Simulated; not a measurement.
System: CH5O3Si, charge -1, multiplicity 1. It need not be the lowest isomer of its formula. Whether it binds its extra electron was not tested at this geometry. 
Structure (B3LYP-D3(BJ)/def2-TZVP minimum search):
```
Si
O 1 1.5602
O 1 1.7027 2 113.30
H 3 0.9620 1 106.23 2 8.64
O 1 1.7027 2 113.30 4 116.20
H 5 0.9620 1 106.23 2 -8.64
C 1 1.8949 2 119.23 6 123.73
H 7 1.0934 1 110.61 2 59.91
H 7 1.0934 8 108.16 1 121.28
H 7 1.0946 8 108.04 9 116.73
```
Charge -1, spin multiplicity 1.

Total electronic energies in hartree. Cores are frozen in the correlated levels unless marked. Spin-orbit coupling is left out. No relativistic terms. CBS marks a two-point X^-3 extrapolation of the correlation energy; Hartree-Fock from the larger set. [CCSD(T)-MP2]/basis is that difference in the basis named.

| level | program | energy (Eh) |
|---|---|---|
| HF/STO-3G | unnamed code | -547.29812 |
| RI-HF/aug-cc-pV(Q+d)Z | unnamed code | -554.63135 |
| PBE-D3(BJ)/def2-TZVPD | unnamed code + dftd3 | -556.17998 |
| r2SCAN-D4/def2-TZVPD | unnamed code + dftd4 | -556.46090 |
| B3LYP-D4/def2-TZVPD | unnamed code + dftd4 | -556.65662 |
| B3LYP/def2-TZVPD | unnamed code | -556.64305 |
| PBE0-D4/def2-TZVP | unnamed code + dftd4 | -556.20112 |
| BHLYP-D3(BJ)/def2-TZVPD | unnamed code + dftd3 | -556.48764 |
| BHLYP-D4/def2-TZVPD | unnamed code + dftd4 | -556.48790 |
| r2SCAN0-D4/def2-TZVPD | unnamed code + dftd4 | -556.41647 |
| RI-MP2/cc-pV(Q+d)Z | unnamed code | -555.74912 |
| SCS-MP2/aug-cc-pV(T+d)Z | unnamed code | -555.65878 |
| SCS-MP2/cc-pV(T+d)Z | unnamed code | -555.61783 |
| SCS-MP2/cc-pV(Q+d)Z | unnamed code | -555.73738 |
| CCSD/6-31G | unnamed code | -554.79741 |
| CCSD/cc-pV(D+d)Z | unnamed code | -555.31181 |
| CCSD/cc-pV(Q+d)Z | unnamed code | -555.75593 |
| CCSD(T)/STO-3G | unnamed code | -547.53774 |
| CCSD(T)/aug-cc-pV(D+d)Z | unnamed code | -555.45337 |
| CCSD(T)/aug-cc-pV(Q+d)Z | unnamed code | -555.81664 |
| RI-MP2/CBS(aug-cc-pV(T+d)Z,aug-cc-pV(Q+d)Z)+[CCSD(T)-MP2]/aug-cc-pV(D+d)Z | unnamed code | -555.8697 |
| RI-MP2/CBS(aug-cc-pV(T+d)Z,aug-cc-pV(Q+d)Z)+[CCSD(T)-MP2]/aug-cc-pV(T+d)Z | unnamed code | -555.8726 |
| CCSD(T)/CBS(aug-cc-pV(T+d)Z,aug-cc-pV(Q+d)Z) | unnamed code | -555.8618 |

Totals of different functionals don't rank their quality; only differences between species are comparable.
